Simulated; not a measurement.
Harmonic frequencies (cm⁻¹) at PBE0-D4/def2-TZVP from the program: 194, 280, 365, 486, 615, 650, 710, 766, 823, 916, 948, 1039, 1107, 1259, 2263, 2283, 2670, 3141.

Each molecule was computed in one conformer, which needn't be the lowest.

(1) Which molecule is it?
A. `O[SiH]1CS1`
B. `S[SiH]1CO1`
C. `O=C([SiH3])S`
D. `SC1O[SiH2]1`

Results:

(1) D.

Wall-clock times of runs on species here: PBE0-D4/def2-TZVP vibrational analysis (4 runs), 96 s to 2 min each. They ran on 2 threads of Arm Neoverse V1 or Arm Neoverse V2. Shared hosts; development build.
